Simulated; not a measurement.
Geometry (Å), basis def2-TZVP:
```xyz
2

Sc     0.00000     0.00000    -0.45834
O      0.00000     0.00000     1.20314
```

Output of a run of the program:

```
WARN dft: RAYON_NUM_THREADS=1 ignored (pool sized by the plan → 1); use --threads N
Functional definition: HF
integrals: 0.02 GiB planned
693 factors; integrals over basis functions are off by at most 5.1e-4 eV
mean field: 0.17 GiB planned
mean field evaluation 1: about -22702.3507 eV, gradient 4.7e1 eV
mean field evaluation 2: about -22702.3513 eV, gradient 4.7e1 eV
mean field evaluation 4: about -22711.8300 eV, gradient 4.3e0 eV
mean field evaluation 8: about -22712.0342 eV, gradient 2.4e-1 eV
mean field evaluation 16: about -22709.7235 eV, gradient 1.8e0 eV
mean field evaluation 32: about -22709.7003 eV, gradient 6.2e-1 eV
mean field evaluation 64: about -22709.5444 eV, gradient 3.0e0 eV
mean field evaluation 96: about -22709.7879 eV, gradient 1.3e0 eV
mean field -22712.03819875 eV, -834.6520090316 hartree, gradient 1.4e-5 eV, S^2 0.755442; 1 other end points of the search recorded, 0 dependent functions left out
the calculation of the forces begins
reference -22712.03819875 eV, -834.6520090316 hartree; 15, 14 occupied and 61, 62 virtual orbitals, 693 factors
relax step   1: F+E_penalty+E_count = -22712.03819875 eV  Δ(F+E_penalty+E_count) = +0.000e0 eV  max|allowed force component| = 4.085e-1 eV/Å  Δτ_max = 0.0000 Å  (181 SCF iters, accepted)
these checks for a lower state are left out or cut short: starts, cluster_reference, orbital_swaps, neighbouring_geometries, increment
integrals: 0.02 GiB planned
693 factors; integrals over basis functions are off by at most 5.3e-4 eV
mean field: 0.17 GiB planned
mean field evaluation 128: about -22712.0398 eV, gradient 2.5e-5 eV
mean field -22712.03977402 eV, -834.6520669219 hartree, gradient 2.5e-5 eV, S^2 0.755302; 0 other end points of the search recorded, 0 dependent functions left out
the calculation of the forces begins
reference -22712.03977402 eV, -834.6520669219 hartree; 15, 14 occupied and 61, 62 virtual orbitals, 693 factors
relax step   2: F+E_penalty+E_count = -22712.03977402 eV  Δ(F+E_penalty+E_count) = -1.575e-3 eV  max|allowed force component| = 1.340e-1 eV/Å  Δτ_max = 0.0029 Å  (38 SCF iters, accepted)
these checks for a lower state are left out or cut short: starts, cluster_reference, orbital_swaps, neighbouring_geometries, increment
integrals: 0.02 GiB planned
693 factors; integrals over basis functions are off by at most 5.3e-4 eV
mean field: 0.17 GiB planned
mean field -22712.03996076 eV, -834.6520737842 hartree, gradient 2.7e-5 eV, S^2 0.755237; 0 other end points of the search recorded, 0 dependent functions left out
the calculation of the forces begins
reference -22712.03996076 eV, -834.6520737842 hartree; 15, 14 occupied and 61, 62 virtual orbitals, 693 factors
relax step   3: F+E_penalty+E_count = -22712.03996076 eV  Δ(F+E_penalty+E_count) = -1.867e-4 eV  max|allowed force component| = 1.015e-3 eV/Å  Δτ_max = 0.0014 Å  (34 SCF iters, accepted)
integrals: 0.02 GiB planned
693 factors; integrals over basis functions are off by at most 5.3e-4 eV
mean field: 0.17 GiB planned
mean field evaluation 160: about -22709.9975 eV, gradient 2.3e-1 eV
mean field evaluation 192: about -22707.2881 eV, gradient 1.9e1 eV
mean field evaluation 224: about -22709.1481 eV, gradient 2.7e0 eV
mean field evaluation 256: about -22712.0355 eV, gradient 2.4e-1 eV
mean field -22712.03996076 eV, -834.6520737842 hartree, gradient 2.7e-5 eV, S^2 0.755237; 1 other end points of the search recorded, 0 dependent functions left out
the calculation of the forces begins
reference -22712.03996076 eV, -834.6520737842 hartree; 15, 14 occupied and 61, 62 virtual orbitals, 693 factors
Total energy: -22712.03996076 eV, -834.6520737842 hartree
Atom 0 at    -0.000000     0.000000    -0.454040 Å, force     0.000000    -0.000000    -0.001015 eV/Å
Atom 1 at     0.000000    -0.000000     1.198841 Å, force    -0.000000    -0.000000     0.001015 eV/Å
Dipole moment:     0.000000     0.000000    -1.026693 e Å
```

Problem. Write an input that produces this run.

Solution. One answer among several that fit: 
Input:
```yaml
crystal:
  periodic: [false, false, false]
  atoms:
    - {symbol: Sc, position_ang: [-0.00000000, -0.00000000, -0.45833916]}
    - {symbol: O, position_ang: [0.00000000, 0.00000000, 1.20314028]}
basis:
  gaussian:
    orbitals: def2-TZVP
hamiltonian:
  xc: {name: HF}
magnetization: {spin_polarized: true, initial_magnetization: 1}
relax: {f_tol: 0.003, max_steps: 100}
```
